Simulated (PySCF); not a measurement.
In(Cl)2(Me)(SH2) (CH5Cl2InS), SMILES S.[CH3][In]([Cl])[Cl] (of its parts, which are bonded in the computed structure), neutral, multiplicity 1. Atoms are numbered in the order given.

```xyz
10

In     0.2341     0.2077    -0.3538
Cl     0.6505     1.8385     1.3246
Cl     1.1726    -1.9090     0.2892
C     -0.2498     0.6630    -2.4081
H      0.6444     1.0685    -2.9013
H     -1.0541     1.4110    -2.4282
H     -0.5692    -0.2559    -2.9181
S     -2.2500    -0.7475     0.7297
H     -2.5450    -1.5260    -0.3387
H     -1.4378    -1.6951     1.2627
```

Geometry optimised at B3LYP-D3(BJ)/def2-SVP. The structure was generated by enumeration; whether it is a known compound was not checked. The def2 effective core potentials stand for the cores of In; spin–orbit coupling is left out.

Computed with B3LYP/def2-TZVP in PySCF.

ESP charges are fitted to the potential on shells at 1.4 to 2.0 van der Waals radii. Atomic charges (e):

```tsv
atom	Löwdin	ESP fit	Mulliken
In1	-0.28	0.72	…
Cl2	0.02	-0.36	…
Cl3	-0.02	-0.39	…
C4	-0.51	-0.71	-0.58
H5	0.13	0.20	0.15
H6	0.13	0.19	0.14
H7	0.13	0.17	0.14
S8	0.25	-0.14	…
H9	0.06	0.16	0.18
H10	0.08	0.16	0.21
```

What belongs in the gaps? (An estimate is asked for; the answer gives what the named calculation found.)


- In1, Mulliken: 0.81
- Cl2, Mulliken: -0.41
- Cl3, Mulliken: -0.43
- S8, Mulliken: -0.21
